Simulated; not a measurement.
Pm+, configuration [Xe] 4f5 6s0.75 6p0.25 (fractional occupations, a model configuration).

Calculated with a radial shooting solver on a logarithmic mesh with Libxc functionals: scalar-relativistic Kohn-Sham, exchange-only PBE, spin-polarised, spherical densities, point nucleus; open shells are filled with parallel spins first (spin-orbit coupling, left out, can overturn this in heavy ions).

Energy parts (hartree):
part                   energy
total             -10017.1447
kinetic            10688.2634
electron-nucleus  -24350.9035
Hartree             3870.7855
exchange            -225.2900

Orbitals (lengths in bohr, moments of r in powers of bohr; r(90%) holds 90 % of the orbital's charge):
| orbital | occ. | eigenvalue (hartree) | r(90%) |
|---|---|---|---|
| 1s up | 1 | -1654.840 | 0.0419 |
| 1s down | 1 | -1654.839 | 0.0419 |
| 2s up | 1 | -269.1907 | 0.153 |
| 2s down | 1 | -269.1900 | 0.153 |
| 2p up | 3 | -240.4042 | 0.142 |
| 2p down | 3 | -240.4037 | 0.142 |
| 3s up | 1 | -58.84272 | 0.382 |
| 3s down | 1 | -58.78781 | 0.382 |
| 3p up | 3 | -49.80601 | 0.388 |
| 3p down | 3 | -49.75133 | 0.387 |
| 3d up | 5 | -37.41907 | 0.369 |
| 3d down | 5 | -37.37693 | 0.368 |
| 4s up | 1 | -11.89083 | 0.852 |
| 4s down | 1 | -11.74258 | 0.851 |
| 4p up | 3 | -8.92729 | 0.914 |
| 4p down | 3 | -8.77806 | 0.913 |
| 4d up | 5 | -4.74397 | 1.04 |
| 4d down | 5 | -4.59343 | 1.04 |
| 4f up | 5 | -0.31206 | 1.83 |
| 4f down | 0 | -0.17959 | 2.06 |
| 5s up | 1 | -1.76569 | 2.07 |
| 5s down | 1 | -1.66641 | 2.10 |
| 5p up | 3 | -1.05304 | 2.48 |
| 5p down | 3 | -0.97449 | 2.52 |
| 6s up | 0.75 | -0.31260 | 5.76 |
| 6p up | 0.25 | -0.20190 | 7.39 |

The highest occupied level is 6p up at -5.494 eV. Summed over all electrons, <r^2> = 62.78 bohr^2, which gives a Langevin (diamagnetic) susceptibility term of -49.7 x 10^-6 cm^3/mol. The density falls to 0.001 e/bohr^3 at r = 4.59 bohr.

Run on one thread of a shared host, so times are rough (Arm Neoverse N1): 0.38 s of CPU time, 0.38 s wall, 15 iterations on 2648 mesh points.
